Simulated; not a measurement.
Reactions of BClF3HSi, SMILES `F[Si](F)(F)BCl`.

Program: an electronic-structure code. Geometries: PBE0-D4/def2-TZVP. ΔE: electronic, gas phase. CCSD(T)/CBS is the MP2 limit (def2-TZVPP, def2-QZVPP) plus CCSD(T) − MP2 in def2-TZVPP, frozen cores. This one scheme is used for every species. For Ge outer-core shells are correlated without core-valence functions, which leaves a few kJ/mol of doubt a bond. Scalar relativity is left out up to krypton. Each species was taken in one conformer, which may not be the lowest.

**Question.** Order these by ΔE at CCSD(T)/CBS, lowest first. (Estimate.)
A. `F[Si](F)(F)BCl` + `C[CH2][GeH2][Cl]` → `F[Si](F)(F)B(Cl)Cl` + `C[CH2][GeH3]`
B. `F[Si](F)(F)BCl` + NH₃ → `N[Si](F)(F)F` + `BCl`
C. `F[Si](F)(F)BCl` + `COCS` → `COBCl` + `F[Si](F)(F)CS`
D. `F[Si](F)(F)BCl` + `C/C(Cl)=C/F` → `CB[Si](F)(F)F` + `FC=C(Cl)Cl`
E. `F[Si](F)(F)BCl` + CH₃OH → `CO[Si](F)(F)F` + `BCl`
F. `F[Si](F)(F)BCl` + `CCOC(F)(F)F` → `FC(F)(F)OBCl` + `CC[Si](F)(F)F`
G. `F[Si](F)(F)BCl` + `C[SiH3]` → `C[SiH2][Si](F)(F)F` + `BCl`
H. `F[Si](F)(F)BCl` + `OCC(F)(F)F` → `FC(F)(F)COBCl` + `F[SiH](F)F`

**Answer.** C (-235.7 kJ/mol), F (-221.5 kJ/mol), H (-163.9 kJ/mol), E (-142.2 kJ/mol), B (-99.3 kJ/mol), G (-18.4 kJ/mol), A (-7.3 kJ/mol), D (+137.6 kJ/mol).

Largest T1 diagnostic: 0.013, for `F[Si](F)(F)BCl`.

Wall-clock times of runs on species here: PBE0-D4/def2-TZVP vibrational analysis (18 runs), 3.1 s to 4.8 min each. They ran on 2 to 4 threads of various AMD EPYC, Arm Neoverse and Intel Xeon processors (where recorded), plus one NVIDIA H100 GPU for one of the runs. Some shared hosts and GPUs; development build.
